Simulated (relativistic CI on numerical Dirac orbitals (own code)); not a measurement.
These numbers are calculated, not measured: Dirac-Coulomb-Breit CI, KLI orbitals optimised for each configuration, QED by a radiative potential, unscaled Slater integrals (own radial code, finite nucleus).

Configurations in the expansion (outside the closed core [Kr] 4d10 4f14): 5s2 5p6 5d10, 5s2 5p6 5d9 5f, 5s2 5p6 5d9 6s, 5s2 5p6 5d9 5g, 5s2 5p6 5d9 6p, 5s2 5p5 5d10 5f, 5s2 5p6 5d9 6d, 5s2 5p5 5d10 5g, 5s 5p6 5d10 5f, 5s2 5p5 5d10 6s, 5s2 5p6 5d9 7s, 5s2 5p6 5d9 6f, 5s2 5p6 5d9 7p, 5s2 5p5 5d10 6p, 5s 5p6 5d10 5g, 5s2 5p6 5d9 7d, 5s2 5p6 5d9 6g, 5s2 5p6 5d9 8s. Double excitations out of closed p, d and f shells are left out; levels of such configurations are missing from the list, as are those of other unlisted configurations, and high levels can miss mixing partners.

At this charge energies of transitions that change n are usually good to better than 1 %, and those within a shell (Δn = 0) to a few per cent.

Outline of the computed level scheme of Cf XXI. Lowest level of each configuration: 5s2 5p6 5d10 1S_0 at 0.000 eV; 5s2 5p6 5d9 6s 3D_3 at 120.518 eV; 5s2 5p6 5d9 5f 3P°_0 at 131.631 eV; 5s2 5p6 5d9 6p 3P°_2 at 152.863 eV; 5s2 5p6 5d9 6d 3S_1 at 229.525 eV.

Some strong electric-dipole decays among the lowest 45 levels: 5s2 5p6 5d9 5f 1P°_1 → 5s2 5p6 5d10 1S_0 (5.0e+12 s⁻¹); 5s2 5p6 5d9 6p 1P°_1 → 5s2 5p6 5d10 1S_0 (2.7e+12 s⁻¹); 5s2 5p6 5d9 6d 3G_4 → 5s2 5p6 5d9 6p 3F°_3 (1.6e+11 s⁻¹); 5s2 5p6 5d9 6d 3D_2 → 5s2 5p6 5d9 6p 3P°_2 (1.3e+11 s⁻¹); 5s2 5p6 5d9 5f 3D°_1 → 5s2 5p6 5d10 1S_0 (1.0e+11 s⁻¹); 5s2 5p6 5d9 6d 3G_5 → 5s2 5p6 5d9 5f 3H°_6 (9.9e+10 s⁻¹); 5s2 5p6 5d9 6d 3G_5 → 5s2 5p6 5d9 6p 3F°_4 (9.7e+10 s⁻¹); 5s2 5p6 5d9 6d 3F_3 → 5s2 5p6 5d9 6p 3F°_3 (9.6e+10 s⁻¹).

LS names give the leading component of a level, which can be under half, so a name can repeat, a term be missing and a line seem to break the LS rules.

Cost: the run behind this took 3.1 s of wall time on one thread of Arm Neoverse N1. The host was shared with other jobs, which can slow a run.
